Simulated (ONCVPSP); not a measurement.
Cutoff test, Md, ONCV

| Property | Result |
| --- | --- |
| Element | Md |
| Generator | ONCVPSP 4.0.1 |
| Type | optimised norm-conserving Vanderbilt (ONCV) |
| Functional | PBE |
| Relativity | fully relativistic |
| Frozen core | [Xe] 4f14 5d10 5f12 |
| Valence charge | 11 |
| Reference configuration | 6s2 6p6 6d1 7s2 |
| Partial waves | 6s+7s: rc 1.75 bohr, ncon 3, nbas 8, qcut 5.4 1/bohr, 2 projectors; 6p: rc 1.50 bohr, ncon 4, nbas 7, qcut 4.8 1/bohr, 1 projector; 6d: rc 3.20 bohr, ncon 4, nbas 8, qcut 5.9 1/bohr, 1 projector; f scattering state at 0.07 Ha: rc 3.20 bohr, ncon 4, nbas 8, qcut 3.7 1/bohr, 1 projector |
| Local potential | polynomial inside 1.20 bohr (lpopt 5, dvloc0 2 Ha) |
| Core correction | none |

Open shells are filled in proportion to 2j + 1.

Problem. For each optimised wave give the share of its norm inside rc, the residual kinetic energy above qcut (Ha) and the cutoffs (Ha) for errors of 10, 1, 0.1 and 0.01 mHa per electron.

Solution.

```tsv
wave	norm inside rc	residual KE	10 mHa	1 mHa	0.1 mHa	0.01 mHa
6s	0.907	2.2e-04	9.5	12.7	29.5	88.9
7s	0.044	1.2e-04	7.2	11.7	14.8	44.2
6p j=3/2	0.440	1.7e-02	13.4	51.9	64.1	74.9
6p j=1/2	0.666	2.2e-02	24.0	59.6	70.0	97.4
6d j=5/2	0.542	1.0e-09	4.7	6.8	8.9	10.7
6d j=3/2	0.638	1.0e-09	5.3	7.7	9.7	11.4
f projector 1 j=7/2	0.001	2.8e-06	0.2	0.4	2.6	5.6
f projector 1 j=5/2	0.001	1.2e-06	0.2	0.4	1.5	4.9
```

The occupied waves need 60 Ha and 70 Ha for 1 and 0.1 mHa. Rows with under 1 % of the norm inside rc give no meaningful cutoff. Note: ghosts flagged at negative energy: s at -32.7 eV, p3/2 at -10.4 eV; GHOST(+) flagged for p1/2 at 28.6 eV. A true bound ghost makes a file unfit for plane-wave use. 2 of 4 tests not solved or not reliable.

Timing: the ONCVPSP run behind this took 7.3 s on one thread (processor not recorded).
